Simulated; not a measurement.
Consider the ligand exchange at the Al–O bond: `[CH3][Al]([NH2])[OH]` + HCl → `[CH3][Al]([NH2])[Cl]` + H₂O.

Gas-phase electronic energies from the program, PBE0-D4/def2-TZVP geometries. CCSD(T)/CBS is the MP2 limit (def2-TZVPP, def2-QZVPP) plus CCSD(T) − MP2 in def2-TZVPP, frozen cores. This one scheme is used for every species. Functionals use def2-TZVPP. One conformer a species, not always the lowest.

```tsv
species	B97M-V energy (Eh)
`[CH3][Al]([NH2])[OH]`	-414.22645
HCl	-460.69783
`[CH3][Al]([NH2])[Cl]`	-798.50241
H₂O	-76.43622
```

(1) Work out ΔE.

Largest T1 diagnostic among the species: 0.011.

Results:

(1) ΔE = (-798.50241) + (-76.43622) − (-414.22645) − (-460.69783) = -0.01435 Eh = -0.39 eV. CCSD(T)/CBS gives -0.39 eV.

In def2-TZVPP, CCSD(T) changes the Hartree–Fock value by +0.06 eV (the triples alone add −0.00 eV) and MP2 changes it by +0.04 eV. From BLYP to BHLYP (50 % exact exchange), in def2-TZVPP and without D4, ΔE moves by −0.06 eV. Leaving LDA and LC-ωPBE aside and taking each functional with its dispersion term where it has one, the values, not all of them listed here, spread over 0.11 eV, from HSE06-D4 to BLYP-D4. LDA lies +0.04 eV from PBE without D4.

Wall times of runs on species here (2 to 10 atoms): CCSD(T)/def2-QZVPP single point (2 runs), 0.95 to 1.4 s each; B97M-V/def2-TZVPP single point (4 runs), 0.55 to 11 s each; PBE0-D4/def2-TZVP relaxation (4 runs), 0.65 to 50 s each; PBE0-D4/def2-TZVP vibrational analysis (4 runs), 0.8 s to 2.3 min each. They ran on 2 threads (processor not recorded). The program was a development build.
